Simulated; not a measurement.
The gradient vanishes at this geometry of C4H9N (point group Cs).

```xyz
14

N      1.6556    -0.5323     1.0080
C     -1.2305    -0.8102     0.2546
C     -0.2424     1.4659    -0.1670
C     -0.1632    -0.0213    -0.4977
C      1.2096    -0.5572    -0.1734
H      2.5918    -0.9293     1.0581
H     -1.2015    -1.8716    -0.0032
H     -2.2264    -0.4292     0.0166
H     -1.0687    -0.7205     1.3303
H      0.4976     2.0418    -0.7278
H     -0.0530     1.6198     0.8969
H     -1.2331     1.8589    -0.4074
H     -0.3236    -0.1509    -1.5733
H      1.7876    -0.9640    -1.0149
```
Charge 0, spin multiplicity 1.

Question: Minimum or saddle, according to PBE0-D3(BJ)/def2-TZVP, restricted as run?

Answer: First-order saddle, 116i cm⁻¹. Vibrational wavenumbers (cm⁻¹): 116i, 226, 250, 285, 291, 364, 644, 792, 806, 930, 958, 976, 1106, 1117, 1150, 1180, 1241, 1346, 1366, 1385, 1400, 1430, 1476, 1481, 1492, 1505, 1745, 3014, 3049, 3050, 3056, 3122, 3124, 3136, 3141, 3495. The lowest imaginary mode moves mainly H14. Stepping along it and relaxing lowers the energy by 2.01 kcal/mol: the bonds are kept (that point against this one: another conformation, C–C–C–N torsions 1/124° against 62°), and the point group is then C1 (minimum). The finite-difference Hessian keeps the D3 coordination weights fixed. Another start of this set ends 0.97 kcal/mol lower than the final point (CC(C)=CN; C1).
